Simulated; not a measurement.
A geometry optimisation was started from the structure below. [HO2]− (intended: bonds O1–O2, O2–H3), all coordinates scaled by 1.25.

```xyz
3

O      1.3075    -0.3109     0.0295
O     -0.2599     0.6101    -0.0004
H     -1.0475    -0.2992    -0.0290
```
Charge -1, spin multiplicity 1.

Level of theory: frozen-core CCSD(T)/def2-TZVPD, restricted.

After 7 energy evaluations the energy has fallen by 125.5 kJ/mol and the intended bonds are there. Against the start: Newly counted as bonds: O1–O2 (1.82 → 1.53 Å), O2–H3 (1.20 → 0.97 Å). The end point (Cs): minimum.

Final geometry:
Bond lengths (Å): O1–O2 1.526, O2–H3 0.966; angles (°): O1–O2–H3 98.0.

The T1 diagnostic is 0.024, a warning sign for a single-reference method. Bonds are judged by distance (1.2 times the sum of covalent radii, 1.32 for bridging hydrogen, 1.5 where pieces are held stiffly; atoms across a flat four-ring of two O, N, S or halogen bridges, and doubly bridged s-block atoms, are not joined).
